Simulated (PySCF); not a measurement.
This script is equivalent to a calculation on Fr⁻ (francium, charge -1).

```python
from pyscf import gto, scf, dft, mp, cc
import basis_set_exchange as bse
mol = gto.M(atom="Fr 0 0 0", charge=-1, spin=0, symmetry="D2h",
            basis=gto.basis.parse(bse.get_basis("aug-cc-pVTZ-X2C", elements=["Fr"], fmt="nwchem")),
            nucmod="G")
mf = scf.UHF(mol).sfx2c1e()
mf.irrep_nelec = {'Ag': (13, 13), 'B1g': (3, 3), 'B2g': (3, 3), 'B3g': (3, 3), 'Au': (1, 1), 'B1u': (7, 7), 'B2u': (7, 7), 'B3u': (7, 7)}
mf.kernel()
```

(1) What total energy does it give?

(2) Which occupied shell lies highest, and where?

Spin-orbit coupling, which splits the p, d and f shells strongly at this Z, is absent. The outer electron is barely bound at this level, so radii and moments hang on the diffuse functions.

Results:

(1) -24256.03348 hartree (calculated).

(2) 7s, at -0.235 eV.
